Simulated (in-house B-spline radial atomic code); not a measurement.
A radial electron density 4πr²n(r) was computed for an atom or ion in its tabulated ground configuration with a B-spline radial code for spherical atoms; method: Dirac-Hartree-Fock, average of configuration. Columns: r (bohr), 4πr²n(r) (electrons per bohr), bar.

```
0.000377    2.786 #
0.000437    3.512 #
0.000505    4.396 ##
0.000584    5.494 ##
0.000676    6.858 ###
0.000782    8.529 ###
0.000904    10.56 ####
 0.00105    13.13 #####
 0.00121    16.06 ######
  0.0014    19.68 ########
 0.00162       24 #########
 0.00187       29 ###########
 0.00217    35.05 ##############
 0.00251    41.86 ################
  0.0029    49.48 ###################
 0.00335     57.9 #######################
 0.00388    67.14 ##########################
 0.00449    76.73 ##############################
 0.00519    86.25 ##################################
   0.006    95.25 #####################################
 0.00694    103.1 ########################################
 0.00803    109.1 ###########################################
 0.00929    112.4 ############################################
  0.0107    112.6 ############################################
  0.0124    109.5 ###########################################
  0.0144    103.2 ########################################
  0.0166    95.21 #####################################
  0.0192    86.73 ##################################
  0.0223    79.72 ###############################
  0.0257    76.49 ##############################
  0.0298    77.64 ##############################
  0.0344    82.67 ################################
  0.0398    89.47 ###################################
  0.0461    94.43 #####################################
  0.0533    93.82 #####################################
  0.0617    85.49 #################################
  0.0713    70.17 ###########################
  0.0825    50.74 ####################
  0.0954    31.83 ############
    0.11    17.19 #######
   0.128    7.321 ###
   0.148    2.594 #
   0.171   0.7231 
   0.198   0.1485 
   0.229  0.02222
```

**Question.** Which atom or ion is it?
A. Pb74+
B. At75+
C. Tl74+
D. Pb73+

**Answer.** A. The area under the curve, ∫4πr²n dr = ∫r·4πr²n d(ln r) on this logarithmic grid, is 8 electrons, which only this option has. The configuration is [He] 2s2 2p4.

A run of the calculation behind this took 0.33 s of wall time on one thread (processor not recorded).
